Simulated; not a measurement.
All-electron atom: Og XXXIII in [Hg] 5f(5/2: 6, 7/2: 0) (not the ground configuration).

All-electron calculation, Dirac Kohn-Sham, relativistic LDA (MacDonald-Vosko exchange, VWN5 correlation), spin-unpolarised, spherical densities, finite nucleus; Fermi nuclear charge, rms radius 6.14 fm (estimated from 0.836 A^(1/3) + 0.57 fm). Program: a radial shooting solver on a logarithmic mesh with Libxc functionals.

Energy parts (eV):
| part | energy |
|---|---|
| total | -1474456.44 |
| kinetic | 2241542.81 |
| electron-nucleus | -4135530.83 |
| Hartree | 433843.63 |
| exchange-correlation | -14312.05 |

Orbitals (lengths in bohr, moments of r in powers of bohr; <r^-3> diverges for s and p1/2; r(max) is where P^2 peaks):
| orbital | occ. | eigenvalue (eV) | <r^-3> | <r> | <1/r> | r(max) | small-component weight |
|---|---|---|---|---|---|---|---|
| 1s1/2 | 2 | -220320.6 | - | 0.008891 | 213.0 | 0.004554 | 2.34e-01 |
| 2s1/2 | 2 | -46734.49 | - | 0.03638 | 58.32 | 0.03129 | 5.87e-02 |
| 2p1/2 | 2 | -45811.31 | - | 0.02764 | 59.98 | 0.01945 | 5.98e-02 |
| 2p3/2 | 4 | -31360.46 | 89870 | 0.04211 | 30.51 | 0.03260 | 4.31e-02 |
| 3s1/2 | 2 | -13363.36 | - | 0.09730 | 20.08 | 0.09100 | 2.07e-02 |
| 3p1/2 | 2 | -12867.80 | - | 0.08921 | 20.38 | 0.08198 | 2.09e-02 |
| 3p3/2 | 4 | -9329.856 | 25140 | 0.1149 | 12.54 | 0.1072 | 1.60e-02 |
| 3d3/2 | 4 | -8514.175 | 4587 | 0.09757 | 12.45 | 0.08053 | 1.59e-02 |
| 3d5/2 | 6 | -7949.277 | 2907 | 0.1043 | 11.42 | 0.08649 | 1.49e-02 |
| 4s1/2 | 2 | -4552.587 | - | 0.2084 | 8.488 | 0.2017 | 8.26e-03 |
| 4p1/2 | 2 | -4298.357 | - | 0.2029 | 8.490 | 0.1952 | 8.23e-03 |
| 4p3/2 | 4 | -3263.103 | 7629 | 0.2488 | 5.831 | 0.2406 | 6.30e-03 |
| 4d3/2 | 4 | -2859.891 | 1381 | 0.2391 | 5.674 | 0.2262 | 6.08e-03 |
| 4d5/2 | 6 | -2701.430 | 840.3 | 0.2507 | 5.304 | 0.2374 | 5.71e-03 |
| 4f5/2 | 6 | -2173.948 | 234.4 | 0.2287 | 5.109 | 0.1917 | 5.37e-03 |
| 4f7/2 | 8 | -2125.896 | 209.9 | 0.2341 | 4.972 | 0.1964 | 5.21e-03 |
| 5s1/2 | 2 | -1860.588 | - | 0.4024 | 4.007 | 0.3960 | 3.36e-03 |
| 5p1/2 | 2 | -1740.393 | - | 0.4048 | 3.939 | 0.3965 | 3.27e-03 |
| 5p3/2 | 4 | -1412.908 | 2467 | 0.4830 | 2.935 | 0.4754 | 2.54e-03 |
| 5d3/2 | 4 | -1232.157 | 425.0 | 0.4957 | 2.777 | 0.4826 | 2.34e-03 |
| 5d5/2 | 6 | -1184.217 | 257.4 | 0.5151 | 2.633 | 0.5024 | 2.21e-03 |
| 5f5/2 | 6 | -961.1210 | 63.95 | 0.5368 | 2.404 | 0.5104 | 1.89e-03 |
| 6s1/2 | 2 | -960.2889 | - | 0.7136 | 2.116 | 0.7193 | 1.48e-03 |
| 5f7/2 | 0 | -948.1953 | 57.21 | 0.5454 | 2.356 | 0.5193 | 1.85e-03 |

The highest occupied level is 6s1/2 at -960.29 eV. The electron density at the nucleus is 5.949e+07 e/bohr^3.

Timing: the calculation behind this needed 0.18 s of wall time on one thread (processor not recorded).
